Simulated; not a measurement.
Input (r2SCANh/def2-TZVPD):

Input:
```yaml
crystal:
  periodic: [false, false, false]
  atoms:
    - {symbol: Cu, position_ang: [-0.00000000, -0.00000000, -1.68966090]}
    - {symbol: I, position_ang: [0.00000000, 0.00000000, 0.92453144]}
basis:
  gaussian:
    orbitals: def2-TZVPD
hamiltonian:
  xc: {name: r2SCANh}
total_charge: -1
magnetization: {spin_polarized: true, initial_magnetization: 1}
output: {forces: true}
```

End of the output:

```
integrals: 0.06 GiB planned
1009 factors; integrals over basis functions are off by at most 4.4e-4 eV
mean field: 0.77 GiB planned
mean field evaluation 1: about -52334.1159 eV, gradient 3.6e2 eV
mean field evaluation 2: about -51541.7140 eV, gradient 6.0e2 eV
mean field evaluation 4: about -52521.4006 eV, gradient 1.9e2 eV
mean field evaluation 8: about -52746.4896 eV, gradient 3.7e0 eV
mean field evaluation 16: about -52746.5528 eV, gradient 8.8e-3 eV
mean field evaluation 32: about -52729.5672 eV, gradient 1.3e-1 eV
mean field -52746.55279940 eV, -1938.4000624802 hartree, gradient 7.0e-5 eV, S^2 0.756958; 2 other end points of the search recorded, 0 dependent functions left out
the calculation of the forces begins
reference -52746.55283153 eV, -1938.4000636610 hartree; 28, 27 occupied and 79, 80 virtual orbitals, 1009 factors
Total energy: -52746.55283153 eV, -1938.4000636610 hartree
Atom 0 at    -0.000000    -0.000000    -1.689661 Å, force    -0.000000     0.000000     0.359550 eV/Å
Atom 1 at     0.000000     0.000000     0.924531 Å, force     0.000000    -0.000000    -0.359550 eV/Å
Dipole moment:    -0.000000    -0.000000     0.474165 e Å
```

The spin state was set by rule; other spins were not relaxed.
